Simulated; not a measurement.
Rh13+, 32 electrons, occupied as [Ne] 3s2 3p5 3d10 4s2 4p3 (not the ground configuration).

Calculated with a radial shooting solver on a logarithmic mesh with Libxc functionals: non-relativistic Kohn-Sham, PBE, spin-polarised, spherical densities, point nucleus; open shells are filled with parallel spins first (spin-orbit coupling, left out, can overturn this in heavy ions); relativity is left out, which matters for an element this heavy.

Energy parts (eV):
part                       energy
total                 -125520.570
kinetic                125478.459
electron-nucleus      -288899.662
Hartree                 41294.832
exchange-correlation    -3394.199

Orbitals (lengths in bohr, moments of r in powers of bohr; <r^-3> diverges for s and p1/2; r(90%) holds 90 % of the orbital's charge):
orbital,occ.,eigenvalue (eV),r(90%),<r^-3>
1s up,1,-22702.58,0.0602,-
1s down,1,-22700.38,0.0602,-
2s up,1,-3501.716,0.226,-
2s down,1,-3500.446,0.226,-
2p up,3,-3271.845,0.204,2893
2p down,3,-3269.698,0.204,2891
3s up,1,-867.3787,0.584,-
3s down,1,-863.6488,0.584,-
3p up,3,-776.2454,0.584,513.2
3p down,2,-772.3423,0.584,512.8
3d up,5,-608.9957,0.567,79.40
3d down,5,-605.5013,0.567,79.62
4s up,1,-330.7587,1.25,-
4s down,1,-323.4930,1.26,-
4p up,3,-298.5023,1.30,119.5
4p down,0,-291.3443,1.31,119.5

The highest occupied level is 4p up at -298.50 eV. The spin density at the nucleus is -1.769 e/bohr^3 (1s -3.382, 2s 0.855, 3s 1.011, 4s -0.253).

Cost: the calculation behind this needed 0.2 s on one thread (processor not recorded).
